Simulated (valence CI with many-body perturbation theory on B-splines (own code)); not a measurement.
# Missing levels of Mt⁹⁵⁺

Calculated by relativistic CI+MBPT: four valence electrons over a frozen Dirac-Fock core [Ne], radial functions for each j: 11 s, 11 p, 9 d, 7 f, 5 g, 2 h, 1 i, with the one-electron correlation potential Σ1 (screened to all orders), the two-electron term Σ2, the three-electron term Σ3, Breit, model QED; selected single and double excitations, second order for the rest (own B-spline code, finite nucleus).

No measured spectrum was set against this ion. As an estimate, large intervals hold to a few tenths of a per cent, small ones and those within an open d or f shell to about a per cent.

| Level | E (× 10³ cm⁻¹) |
| --- | --- |
| (3s^2 3p1/2^2) J=0 | 0.00 |
| (3s^2 3p1/2 3p3/2) J=1 | 20591 |
| (3s^2 3p1/2 3p3/2) J=2 | ? |
| (3s 3p1/2^2 3p3/2) J=2 | 23193 |
| (3s 3p1/2^2 3p3/2) J=1 | 23462 |
| (3s^2 3p1/2 3d3/2) J=2 | 23497 |
| (3s^2 3p1/2 3d3/2) J=1 | ? |
| (3s 3p1/2^2 3d3/2) J=1 | ? |
| (3s 3p1/2^2 3d3/2) J=2 | 26279 |
| (3s^2 3p1/2 3d5/2) J=2 | 27654 |
| (3s^2 3p1/2 3d5/2) J=3 | 27692 |
| (3s 3p1/2^2 3d5/2) J=3 | 30266 |
| (3s 3p1/2^2 3d5/2) J=2 | 30471 |
| (3s^2 3p3/2^2) J=2 | 41419 |
| (3s^2 3p3/2^2) J=0 | 41688 |
| (3s 3p1/2 3p3/2^2) J=2 [a] | ? |
| (3s 3p1/2 3p3/2^2) J=3 | ? |
| (3s 3p1/2 3p3/2^2) J=0 | ? |
| (3s 3p1/2 3p3/2^2) J=2 [b] | 44128 |
| (3s 3p1/2 3p3/2^2) J=1 [a] | 44177 |

Levels are named by their leading jj configuration (3d3/2^4 stands for four electrons in 3d with j = 3/2), which in mixed levels can hold well under half, so a name can repeat and another be missing. Letters in brackets count levels of one name in rising energy.

Q: The levels stand in rising order. What does the calculation give for the missing energies?

A: (3s^2 3p1/2 3p3/2) J=2 20693; (3s^2 3p1/2 3d3/2) J=1 24236; (3s 3p1/2^2 3d3/2) J=1 26171; (3s 3p1/2 3p3/2^2) J=2 [a] 43617; (3s 3p1/2 3p3/2^2) J=3 43882; (3s 3p1/2 3p3/2^2) J=0 43971.

Time and hardware: the run behind this took 3.5 min of wall time on one thread of Arm Neoverse V1. The host was shared, so the time is rough.
